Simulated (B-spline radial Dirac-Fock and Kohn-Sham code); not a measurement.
# Scattering functions of Am¹²⁺

System: the Am¹²⁺ ion, configuration [Xe] 4f14 5d10 5f1 6s2 6p2.

Method: relativistic Hartree-Fock (Dirac-Fock) wave functions, averaged over the configuration. Computed with a radial atomic solver. f₀ is the Fourier transform of the spherical electron density, S the Waller-Hartree incoherent function, and s = sin θ/λ.

```
s (Å⁻¹)      f₀       S
      0  83.000   0.000
   0.05  82.553   0.432
    0.1  81.252   1.645
   0.15  79.205   3.429
    0.2  76.573   5.528
   0.25  73.537   7.722
    0.3  70.276   9.874
   0.35  66.945  11.928
    0.4  63.661  13.877
   0.45  60.503  15.740
    0.5  57.517  17.540
    0.6  52.123  21.000
    0.7  47.470  24.295
    0.8  43.455  27.417
    0.9  39.970  30.357
      1  36.918  33.100
    1.1  34.212  35.618
    1.2  31.782  37.894
    1.4  27.543  41.781
    1.6  23.969  45.036
    1.8  21.006  47.927
      2  18.642  50.581
    2.5  14.871  56.440
      3  12.746  61.200
    3.5  11.022  64.809
      4   9.387  67.505
      5   6.803  71.299
      6   5.387  73.930
```

f₀ starts at the number of electrons, 83, and has fallen to half at s ≈ 0.86 Å⁻¹. The sum of ⟨r²⟩ over the electrons is 24.43 bohr².
